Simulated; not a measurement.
Someone proposes this structure and relaxes it. H2OSi2, drawn as O=[SiH][SiH].

```xyz
5

Si    -0.7454    -0.0140     0.0479
Si     1.3667    -0.5627     0.5254
O     -1.2068     1.4401     0.1794
H     -1.6911    -1.0482    -0.3975
H      2.2766     0.1849    -0.3552
```
Charge 0, spin multiplicity 1.

Calculation: PBE/def2-TZVP, restricted as run.

After 17 energy evaluations the energy has fallen by 25.2 kcal/mol and it rearranges, SMILES O1[SiH]=[SiH]1. Against the intended bonding: Newly counted as bonds: Si2–O3 (3.28 → 1.84 Å). The end point (C1): minimum.

Final geometry:
```xyz
5

Si    -0.6699    -0.6761    -0.1086
Si     1.2599     0.2333     0.8880
O     -0.3868     0.8729     0.3585
H     -2.1079    -0.6804    -0.6108
H      1.9047     0.2505    -0.5271
```

Another start of this set ends 24.3 kcal/mol lower at this level (bonds 2 H–Si, 2 O–Si, 1 Si–Si; Cs). Bonds are judged by distance (1.2 times the sum of covalent radii, 1.32 for bridging hydrogen, 1.5 where pieces are held stiffly; atoms across a flat four-ring of two O, N, S or halogen bridges, and doubly bridged s-block atoms, are not joined).
